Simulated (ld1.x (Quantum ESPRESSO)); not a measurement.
Logarithmic derivatives: erbium, ultrasoft

* Element: erbium
* Generator: ld1.x (Quantum ESPRESSO) 7.5
* Type: ultrasoft
* Functional: PBEsol
* Relativity: fully relativistic
* Frozen core: [Kr] 4d10 4f11
* Valence charge: 11
* Reference configuration: 5s2 5p6 5d1 6s1.5 6p0 (charge +0.5)
* Partial waves: 5s (bound): rcut 1.60, rcutus 2.10 bohr; 6s (bound): rcut 1.60, rcutus 2.10 bohr; 5p (bound): rcut 2.00, rcutus 2.10 bohr; 6p (bound, empty): rcut 2.00, rcutus 2.10 bohr; 5d (bound): rcut 2.15, rcutus 2.75 bohr; 5d channel at 1 Ry: rcut 2.15, rcutus 2.75 bohr
* Local potential: all-electron potential smoothed inside 1.80 bohr (lloc = -1)
* Core correction: Bessel-smoothed model core inside 1.25 bohr
* Augmentation charge: PSQ, inside the norm-conserving radii

Open shells are filled in proportion to 2j + 1 (rel_dist='average').

The phase is arctan(r·u′/u) with u = r·R(r), unwrapped; energies in Ry, scanned from -6 to 5 Ry. A pole is an energy at which the radial function vanishes at the test radius. The pseudo phase is shifted by a multiple of π to meet the all-electron one at the reference energy, and phase errors are pseudo minus all-electron; the curves can meet again beyond the range given. Levels narrower than the energy grid can be missing from the lists of poles.

```
channel  radius (bohr)  reference energy (Ry)  poles, all-electron      poles, pseudo  unbroken range about the reference energy with phases within 0.05 rad  phase error 1 Ry above the reference energy (rad)
      s           3.00                  -0.52          -4.32, 1.62        -4.32, 1.62                                                              below 4.6                                             +0.000
   p1/2           3.00                  -0.28          -2.65, 2.64        -2.65, 2.66                                                        the whole range                                             +0.001
   p3/2           3.00                  -0.25          -2.20, 3.04        -2.20, 3.07                                                        the whole range                                             +0.001
   d3/2           3.00                  -0.38                 0.19  -5.81, 0.19, 4.46                                                            -5.6 to 1.9                                             -0.000
   d5/2           3.00                  -0.36                 0.26         0.26, 4.84                                                              below 2.1                                             -0.000
```

The ghost test of this file was not conclusive. Its overlap operator is not positive definite in a basis up to 400 Ry (lowest eigenvalue p1/2 -0.06, d3/2 -0.68, d5/2 -0.35), so the file is unfit for use: the generalised eigenproblem breaks down once the basis is large enough, and its test numbers describe a broken file.

Phases in the d3/2 channel:

| E (Ry) | all-electron | pseudo |
| --- | --- | --- |
| -6.00 | 1.431 | 4.629 |
| -5.74 | 1.427 | 1.285 |
| -5.48 | 1.423 | 1.390 |
| -5.22 | 1.420 | 1.400 |
| -4.96 | 1.415 | 1.401 |
| -4.70 | 1.411 | 1.399 |
| -4.44 | 1.405 | 1.396 |
| -4.18 | 1.400 | 1.391 |
| -3.92 | 1.393 | 1.386 |
| -3.66 | 1.386 | 1.380 |
| -3.40 | 1.378 | 1.372 |
| -3.14 | 1.369 | 1.363 |
| -2.88 | 1.358 | 1.353 |
| -2.62 | 1.345 | 1.340 |
| -2.36 | 1.330 | 1.325 |
| -2.10 | 1.310 | 1.305 |
| -1.84 | 1.284 | 1.280 |
| -1.58 | 1.248 | 1.244 |
| -1.32 | 1.194 | 1.190 |
| -1.06 | 1.097 | 1.093 |
| -0.80 | 0.874 | 0.870 |
| -0.54 | 0.073 | 0.071 |
| -0.28 | -1.107 | -1.107 |
| -0.02 | -1.453 | -1.454 |
| 0.24 | -1.590 | -1.591 |
| 0.50 | -1.672 | -1.673 |
| 0.76 | -1.738 | -1.738 |
| 1.02 | -1.804 | -1.804 |
| 1.28 | -1.882 | -1.883 |
| 1.54 | -1.993 | -1.997 |
| 1.80 | -2.178 | -2.199 |
| 2.06 | -2.550 | -2.639 |
| 2.32 | -3.256 | -3.464 |
| 2.58 | -3.907 | -4.070 |
| 2.84 | -4.229 | -4.337 |
| 3.10 | -4.390 | -4.471 |
| 3.36 | -4.484 | -4.552 |
| 3.62 | -4.546 | -4.606 |
| 3.88 | -4.591 | -4.647 |
| 4.14 | -4.625 | -4.679 |
| 4.40 | -4.652 | -4.707 |
| 4.66 | -4.675 | -4.731 |
| 4.92 | -4.695 | -4.753 |

Timing: the run behind this took 2.7 s (wall time) on one thread (processor not recorded).
